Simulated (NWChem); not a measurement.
# BH2OCl2F; SMILES of its parts B(Cl)(Cl)F.O

```xyz
7

B      0.2230     0.0397     0.1830
F      1.1126     0.0326     1.2024
Cl    -0.6757     1.5758    -0.0458
Cl    -0.7559    -1.4971     0.0304
O      1.2441    -0.0979    -1.1475
H      1.1021    -1.0004    -1.4812
H      2.1541    -0.0462    -0.8132
```
Atoms are numbered in this order, from 1.

Results from NWChem. Pople sets run with spherical d functions. Geometry: optimised at PBE0/def2-SVP. Total energies compare along this basis series because the functional is fixed.

| level | basis functions | energy (Ha) | highest occupied level (eV) | orbital gap (eV) | dipole (D) |
|---|---|---|---|---|---|
| B3LYP/STO-3G | 35 | -1108.8151 | -5.75 | 10.56 | 6.17 |
| B3LYP/3-21G | 57 | -1116.1630 | -8.11 | 8.23 | 5.89 |
| B3LYP/6-31G* | 82 | -1121.6407 | -7.99 | 7.94 | 5.24 |
| B3LYP/6-31+G* | 102 | -1121.6595 | -8.25 | ___ | ___ |
| B3LYP/6-311G** | 118 | -1121.7815 | -8.26 | 7.41 | 5.28 |
| B3LYP/6-311++G** | 140 | -1121.7907 | -8.27 | 6.77 | 4.97 |

### Question
Some entries are withheld; supply them.

### Answer

- B3LYP/6-31+G*, orbital gap (eV): 6.86
- B3LYP/6-31+G*, dipole (D): 5.04
